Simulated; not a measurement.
A set of 12 reactions (isomerisation), with CCSD(T)/CBS values in kJ/mol:

| reaction | ΔE |
| --- | --- |
| `B1C=NCN1` → `NC1=NCB1` | 190.5 |
| `C[S][AlH][CH2]F` → `[CH3][AlH][S]CF` | -39.0 |
| `C/N=C\[SiH2]S` → `[SiH3]C1NCS1` | 120.1 |
| `[NH2][GaH][CH]=O` → `O/C=[N]/[GaH2]` | 3.9 |
| `O=CCS` → `CSC=O` | -33.8 |
| `[NH][SiH](O)Cl`• → `N[Si](O)Cl`• | -88.5 |
| `COCCO` → `COCOC` | 22.7 |
| `[CH3][GeH2][C]#N` → `[CH]1=N[CH2][GeH2]1` | 162.9 |
| `C=C([SiH3])[SiH2]O` → `[SiH3]C[SiH]1CO1` | 86.9 |
| `FC1CCCO1` → `C/C=C(\F)OC` | 95.9 |
| `C=C[SiH2]CN` → `C=CN(C)[SiH3]` | -40.0 |
| `C=CC(C)=S` → `CC(C)=C=S` | 13.9 |

Computed with an electronic-structure code on PBE0-D4/def2-TZVP structures; ΔE is electronic, products minus reactants. CBS: MP2 limit from def2 TZ/QZ plus the TZ coupled-cluster correction, frozen cores. Double bonds are as drawn, so ΔE can hold a change between cis and trans. DFT in def2-TZVPP. B3LYP here is the variant with VWN-RPA as its local correlation; programs differ in this. No spin–orbit coupling; open shells (•) take unrestricted orbitals. For Ga, Ge outer-core shells are correlated without core-valence functions, which leaves a few kJ/mol of doubt a bond. Scalar relativity is left out up to krypton. One conformer a species, not always the lowest. Close contacts that the SMILES don't draw, and that count in the energies: B···N 1.81 Å in `NC1=NCB1`.

Task: Give the mean, mean absolute and largest difference (level minus CCSD(T)/CBS, kJ/mol) for: PBE-D4, r2SCAN-D4, PBE0-D4, ωB97X-V, ωB97M-V, r2SCAN, PBE0, B3LYP, SCS-MP2/def2-TZVPP, CCSD/def2-TZVPP, CCSD(T)/def2-TZVPP, HF/def2-QZVPP, MP2/def2-QZVPP, MP2/CBS(def2). (Best estimate.)

Result: Computed: 
```json
{"level": "PBE-D4", "mean": "-11.9", "mean absolute": "12.1", "largest": "-29.0"}
{"level": "r2SCAN-D4", "mean": "-8.3", "mean absolute": "10.0", "largest": "-18.0"}
{"level": "PBE0-D4", "mean": "-8.4", "mean absolute": "8.7", "largest": "-23.7"}
{"level": "ωB97X-V", "mean": "-3.8", "mean absolute": "6.2", "largest": "-15.5"}
{"level": "ωB97M-V", "mean": "-3.0", "mean absolute": "4.1", "largest": "-10.1"}
{"level": "r2SCAN", "mean": "-8.4", "mean absolute": "10.0", "largest": "-18.5"}
{"level": "PBE0", "mean": "-8.6", "mean absolute": "8.6", "largest": "-22.1"}
{"level": "B3LYP", "mean": "-3.9", "mean absolute": "7.9", "largest": "-25.1"}
{"level": "SCS-MP2/def2-TZVPP", "mean": "-0.3", "mean absolute": "4.2", "largest": "22.3"}
{"level": "CCSD/def2-TZVPP", "mean": "2.5", "mean absolute": "4.2", "largest": "13.7"}
{"level": "CCSD(T)/def2-TZVPP", "mean": "0.4", "mean absolute": "2.6", "largest": "8.6"}
{"level": "HF/def2-QZVPP", "mean": "10.0", "mean absolute": "16.8", "largest": "49.9"}
{"level": "MP2/def2-QZVPP", "mean": "-3.8", "mean absolute": "7.1", "largest": "-19.1"}
{"level": "MP2/CBS(def2)", "mean": "-3.9", "mean absolute": "6.8", "largest": "-21.3"}
```

The largest T1 diagnostic in the set is 0.017, for `C=CC(C)=S` (customary mark 0.02).

CCSD(T)/CBS is a level of theory with its own doubt, and the functionals carry their triple-zeta basis error, so these figures describe this set and don't rank the functionals.

Wall-clock times of runs on species here (7 to 14 atoms): PBE-D4/def2-TZVPP single point (24 runs), 0.9 to 6 s each on 2 to 4 threads; r2SCAN-D4/def2-TZVPP single point (24 runs), 1.4 to 11 s each on 2 to 4 threads; wB97X-V/def2-TZVPP single point (24 runs), 2.4 to 15 s each on 2 to 4 threads; wB97M-V/def2-TZVPP single point (24 runs), 3.2 to 21 s each on 2 to 4 threads; PBE0-D4/def2-TZVP relaxation (24 runs), 6.5 to 72 s each on 2 to 4 threads, plus one NVIDIA H100 GPU for one of the runs; CCSD(T)/def2-TZVPP single point (24 runs), 14 s to 6.9 min each on 2 to 4 threads, plus one NVIDIA H100 GPU for one of the runs. They ran on various AMD EPYC, Arm Neoverse and Intel Xeon processors (where recorded). Some hosts and some GPUs were shared, so the times are rough. The program was a development build.
